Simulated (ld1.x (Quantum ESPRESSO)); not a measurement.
## Pseudopotential generation for tin: ultrasoft, PBEsol, fully relativistic.

```
Element                 : Sn (Z = 50)
Generator               : ld1.x (Quantum ESPRESSO) 7.5
Type                    : ultrasoft
Functional              : PBEsol
Relativity              : fully relativistic
Frozen core             : [Kr]
Valence charge          : 14
Reference configuration : 4d10 5s2 5p2
Partial waves           : 5s (bound): rcut 2.10, rcutus 2.30 bohr; 5s channel at -0.25 Ry: rcut 2.10, rcutus 2.30 bohr; 5p (bound): rcut 2.20, rcutus 2.75 bohr; 5p channel at 3.5 Ry: rcut 2.20, rcutus 2.75 bohr; 4d (bound): rcut 1.55, rcutus 1.90 bohr; 4d channel at -1.25 Ry: rcut 1.55, rcutus 1.90 bohr
Local potential         : all-electron potential smoothed inside 2.45 bohr (lloc = -1)
Core correction         : Bessel-smoothed model core inside 1.65 bohr
Augmentation charge     : PSQ, inside the norm-conserving radii
```

Open shells are filled in proportion to 2j + 1 (rel_dist='average').

Problem. Does the generator finish with these settings?

Solution. Yes, a potential is produced and its reference levels are reproduced.

Problem. Estimate the cutoffs (Ry, on a coarse ladder) from which the occupation-weighted sum of valence levels, in a spherical-Bessel basis at the reference potential, stays within 10 and 1 mRy of its value at 400 Ry.

Solution. 35 Ry and 55 Ry.

Problem. Does the potential have ghost states?

Solution. No extra level below or beside the all-electron valence levels (s, p1/2, p3/2, d3/2, d5/2, f tested).

Problem. Is the overlap operator S = 1 + Σ q|β⟩⟨β| positive definite (Bessel basis up to 400 Ry)?

Solution. Yes: its lowest eigenvalue is 0.35 (s channel).

Problem. Which valence shell sets the plane-wave cutoff?

Solution. 4d: its level needs 35 Ry to come within 1 mRy, against 8 Ry for 5p.

Test run stopped at test 1 of 7 (negative rho).

Timing: the run behind this took 2 s of wall time on one thread (processor not recorded).
